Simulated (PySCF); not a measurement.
**Ionising At₂**

RHF-CCSD(T); At def2-SVP with ECP60; scalar-relativistic core potentials (PySCF 2.14). Neutral (RHF): singlet (closed shell), Re = 2.934 Å, ωe = 145 cm⁻¹, De = 1.36 eV.

At₂⁺ (UHF): doublet (π ↑), Re = 2.848 Å, ωe = 161 cm⁻¹, De = 2.06 eV to At⁺ + At. The energies at the minima are -522.94915 hartree for At2 and -522.62371 for At₂⁺.

Work out the adiabatic ionisation energy, without and with harmonic zero-point energies (1 hartree = 27.2114 eV, 1 eV = 8065.5 cm⁻¹), and the change of the bond length.

At CCSD(T): 0.32544 hartree = 8.856 eV between the minima; the zero-point term (161.0 − 145.0)/2 cm⁻¹ = +0.001 eV makes it 8.857 eV. Re changes by -8.6 pm against the neutral. The electron leaves a π orbital, and the shorter bond of the ion fits an antibonding orbital, or a change in how ionic the bond is.

Correlated steps freeze 8 core orbitals. Correlated levels converge slowly with the basis: in double zeta they bind strong bonds too weakly, by up to about 1 eV, and carry superposition errors of some tenths. These are scalar-relativistic numbers at best; spin–orbit coupling would shift them, the dissociation energy most. Where the molecule has an RHF reference, its open-shell atoms are computed with UHF. States were picked by a PBE0 search and need not be the measured ground states.

Neutral and ion stand on different kinds of reference determinant, which adds to the error of the difference.
